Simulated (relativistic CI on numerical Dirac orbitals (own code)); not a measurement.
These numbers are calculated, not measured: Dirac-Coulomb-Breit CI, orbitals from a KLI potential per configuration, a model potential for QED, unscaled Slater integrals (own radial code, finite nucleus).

The strongest absorption lines from the ground level of an ion, among the configurations computed and to levels below about 824 eV (vacuum wavelength in Å, gf): 26.304 (0.27), 26.624 (5.1), 26.890 (0.7), 27.869 (2.6), 29.728 (1.2), 30.707 (0.37), 30.914 (0.27), 31.286 (0.59).

(1) Which ion is it?
A. Lr⁶⁷⁺
B. Cf⁶⁰⁺
C. Lr⁶⁵⁺
D. Nh⁷⁵⁺

Results:

(1) C. Lr⁶⁵⁺ has 38 electrons and the ground level 4s2 4p6 4d2 3F_2; the strongest line goes to 4s2 4p6 4d 4f 3G°_3. The pattern of lines fixes the number of electrons, and along that sequence the line energies rise steadily with the charge (about as its square where n changes within one kind of shell, about linearly where n is kept but much faster in heavy ions where fine structure, which grows about as Z⁴, sets the gap, and irregularly where shells cross), which fixes Z. Configurations outside the model, such as inner-shell arrays, can give stronger lines. At this charge energies of transitions that change n are usually good to better than 1 %, and those within a shell (Δn = 0) to a few per cent.

LS names give the leading component of a level, which can be under half, so a name can repeat, a term be missing and a line seem to break the LS rules.

Timing: the run behind this took 1.5 s of wall time on one thread of Arm Neoverse V1. The host was shared, so the time is rough.
